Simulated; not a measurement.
Consider the ligand exchange at the In–O bond: `CC[O][InH2]` + HBr → `[Br][InH2]` + `CCO`.

Program: an electronic-structure code. Geometries: PBE0-D4/def2-TZVP. ΔE: electronic, gas phase. CCSD(T)/CBS is the MP2 limit (def2-TZVPP, def2-QZVPP) plus CCSD(T) − MP2 in def2-TZVPP, frozen cores. Functionals use def2-TZVPP. HSE06 is defined as in plane-wave codes. Elements past krypton have def2 core potentials. For Br, In outer-core shells are correlated without core-valence functions, which leaves a few kJ/mol of doubt a bond. Scalar relativity is left out up to krypton. One conformer a species, not always the lowest.

`CC[O][InH2]`:

```xyz
11

C     0.137    0.643   -1.139
C    -1.027   -0.098   -0.517
O    -0.770   -0.690    0.722
In    0.852   -0.673    1.868
H     0.989   -0.024   -1.305
H    -0.151    1.064   -2.106
H     0.472    1.468   -0.502
H    -1.873    0.598   -0.405
H    -1.364   -0.880   -1.213
H     0.510   -1.607    3.255
H     2.226    0.198    1.344
```

HBr:

Cartesian coordinates in Å:
```
Br 0.176 0.643 -0.244
H -0.176 -0.643 0.244
```

`[Br][InH2]`:

Cartesian coordinates in Å:
```
Br 0.636 1.778 -1.120
In -0.084 -0.234 0.147
H -0.326 0.077 1.807
H -0.226 -1.622 -0.834
```

`CCO`:

```xyz
9

C    -0.844    0.299   -0.176
C     0.378   -0.348    0.436
O     1.416   -0.558   -0.499
H    -1.643    0.400    0.564
H    -1.219   -0.298   -1.010
H    -0.613    1.302   -0.551
H     0.129   -1.339    0.822
H     0.736    0.248    1.288
H     1.660    0.293   -0.873
```

(1) Is it downhill or uphill in electronic energy at CCSD(T)/CBS, and by how much? (Best estimate.)

(2) What do these levels give: revPBE-D4, r2SCAN-D4, r2SCAN0-D4, CAM-B3LYP-D4, HSE06, CCSD/CBS(def2)? (Best estimate.)

Largest T1 diagnostic among the species: 0.016.

Results:

(1) Computed: Downhill: ΔE = -111.7 kJ/mol.

(2) The calculation gave: revPBE-D4 -106.5, r2SCAN-D4 -114.9, r2SCAN0-D4 -124.9, CAM-B3LYP-D4 -113.0, HSE06 -126.1, CCSD/CBS(def2) -116.9 kJ/mol.

From BLYP to BHLYP (50 % exact exchange), in def2-TZVPP and without D4, ΔE moves by −19.6 kJ/mol. The D4 term adds +6.7 kJ/mol with B3LYP and +3.7 kJ/mol with PBE0; it sums over pairs of atoms, weighted by their polarisabilities, and B3LYP, whose exchange is more repulsive, gets the larger term. In def2-TZVPP, CCSD(T) changes the Hartree–Fock value by +35.0 kJ/mol (the triples alone add +5.2 kJ/mol) and MP2 changes it by +33.2 kJ/mol.

B3LYP here is the variant with VWN-RPA as its local correlation; programs differ in this.

Wall-clock times of runs on species here (2 to 11 atoms): revPBE-D4/def2-TZVPP single point (4 runs), 0.59 to 2.8 s each; PBE0-D4/def2-TZVPP single point (4 runs), 0.5 to 4.4 s each; B3LYP-D4/def2-TZVPP single point (4 runs), 0.55 to 7.5 s each; PBE0-D4/def2-TZVP relaxation (4 runs), 2.5 to 29 s each; CCSD(T)/def2-QZVPP single point (2 runs), 6.5 to 22 s each; PBE0-D4/def2-TZVP vibrational analysis (4 runs), 3.5 s to 5.3 min each. They ran on 2 to 4 threads of AMD EPYC 7R13 or Intel Xeon Platinum 8259CL (where recorded). Some hosts were shared, and the program was a development build.
